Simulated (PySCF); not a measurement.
Here is a job for PySCF.
```python
from pyscf import gto, scf, ci

mol = gto.Mole()
mol.atom = '''
    C    -0.02097005    0.18801536    0.95068298
    C     0.00630951    0.22182388   -0.35025560
    F    -0.03482227   -0.77428364    1.82927975
    F     0.01570563    1.33880864   -1.05329788
    F     0.02889033   -0.83775117   -1.17626680
'''
mol.basis = '6-31g'
mol.spin = 1
mol.verbose = 4
mol.build()

mf = scf.UHF(mol)
mf.kernel()

myci = ci.CISD(mf)
myci.kernel()
print('E(CISD) = %.10f' % myci.e_tot)
```

Task: Predict the SCF-reference dipole moment from CISD/6-31G in PySCF.

Result: 1.02 D

Task: Give the number of basis functions at the level CISD/6-31G.

Result: 45

Task: Estimate the SCF-reference HOMO energy that CISD/6-31G returns for this input.

Result: -11.77 eV

Task: Predict the nuclear repulsion energy from CISD/6-31G.

Result: 161.7741 Eh

Task: Estimate the SCF-reference <S^2> that CISD/6-31G returns for this input.

Result: 1.003

These values belong to the state on which the SCF converged, which isn't shown to be the lowest.
